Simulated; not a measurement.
All-electron atom: At II in [Xe] 4f14 5d9 6s2 6p5 (not the ground configuration). Method: Dirac Kohn-Sham, PBE, spin-unpolarised, spherical densities, finite nucleus; open shells are shared between the two j in proportion to 2j + 1; Fermi nuclear charge, rms radius 5.5391 fm; computed with a radial shooting solver on a logarithmic mesh with Libxc functionals.

Spin-orbit splittings of the eigenvalues, e(l+1/2) - e(l-1/2), with zeta = 2 splitting/(2l+1) and mean radii in bohr:

shell	occ.	splitting (eV)	zeta (eV)	<r> j=l-1/2	<r> j=l+1/2
2p	6	2600	1733	0.05196	0.06126
3p	6	586.1	390.7	0.1559	0.1728
3d	10	123.3	49.30	0.1498	0.1548
4p	6	146.4	97.58	0.3632	0.3982
4d	10	27.30	10.92	0.3999	0.4109
4f	14	6.500	1.857	0.4146	0.4205
5p	6	30.14	20.09	0.8315	0.9151
5d	9	4.071	1.628	1.084	1.118
6p	5	3.739	2.493	2.190	2.469

Time and hardware: the calculation behind this took 0.16 s (wall time) on one thread (processor not recorded).
